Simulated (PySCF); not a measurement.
Field gradients from PBE0/pcSseg-1 densities (PySCF, non-relativistic) at PBE0-D3(BJ)/def2-SVP geometries, isolated species, one conformer each; χzz is the principal value of largest magnitude, with Q(17O) = −0.0256 b, Q(11B) = 0.04059 b. These gradients aren't converged with respect to the basis.

(1) These 17O couplings (χzz in MHz, η) are listed in rising order: (-11.32, 0.74); (-8.221, 0.21); (2.563, 0.18); (8.946, 0.20); (12.43, 0.39). Assign them to: the oxygen bonded to C of `C[C@@H](Cl)C#[O+]`; the ether oxygen of `C=C(OC)[N]([GeH3])[GeH3]`; the oxygen bonded to B and 2 C of `CO(C)->B(Cl)(Cl)Cl`; O4 (boron-bound oxygen) in `[CH:1]#[C:2][B:3]([OH:4])[O:5][CH3:6]`; the amide oxygen of `CN(C)C(=O)C1CC1`.

(2) Rank these 11B sites by the size of the quadrupole coupling, smallest first.
A. The boron bonded to 3 Cl and O of `CO(C)->B(Cl)(Cl)Cl`
B. The three-coordinate boron of `C#CCB(O)O`
C. The three-coordinate boron of `C#CB(O)OC`

Answers

(1) -11.32 MHz, η 0.74: the ether oxygen of `C=C(OC)[N]([GeH3])[GeH3]`; -8.221 MHz, η 0.21: O4 (boron-bound oxygen) in `[CH:1]#[C:2][B:3]([OH:4])[O:5][CH3:6]`; 2.563 MHz, η 0.18: the oxygen bonded to C of `C[C@@H](Cl)C#[O+]`; 8.946 MHz, η 0.20: the amide oxygen of `CN(C)C(=O)C1CC1`; 12.43 MHz, η 0.39: the oxygen bonded to B and 2 C of `CO(C)->B(Cl)(Cl)Cl`.

(2) A (1.293 MHz), C (2.910 MHz), B (3.329 MHz).

All sites together:

```
nucleus                                                              site  Vzz (au)     η  χzz (MHz)
    17O                       the oxygen bonded to C of C[C@@H](Cl)C#[O+]    -0.426  0.18      2.563
    17O                      the ether oxygen of C=C(OC)[N]([GeH3])[GeH3]     1.882  0.74     -11.32
    17O              the oxygen bonded to B and 2 C of CO(C)->B(Cl)(Cl)Cl    -2.066  0.39      12.43
    17O  O4 (boron-bound oxygen) in [CH:1]#[C:2][B:3]([OH:4])[O:5][CH3:6]     1.367  0.21     -8.221
    17O                               the amide oxygen of CN(C)C(=O)C1CC1    -1.487  0.20      8.946
    11B                           the three-coordinate boron of C#CB(O)OC     0.305  0.17      2.910
    11B              the boron bonded to 3 Cl and O of CO(C)->B(Cl)(Cl)Cl     0.136  0.05      1.293
    11B                           the three-coordinate boron of C#CCB(O)O     0.349  0.21      3.329
```

Run times: 6 timed runs behind this (PBE0/pcSseg-1 NMR shielding; inputs of 9 to 19 atoms) took 8.9 to 58 s of wall time each (median 19 s), on one thread of AMD EPYC (where recorded). Some hosts were shared with other jobs, which can slow a run.
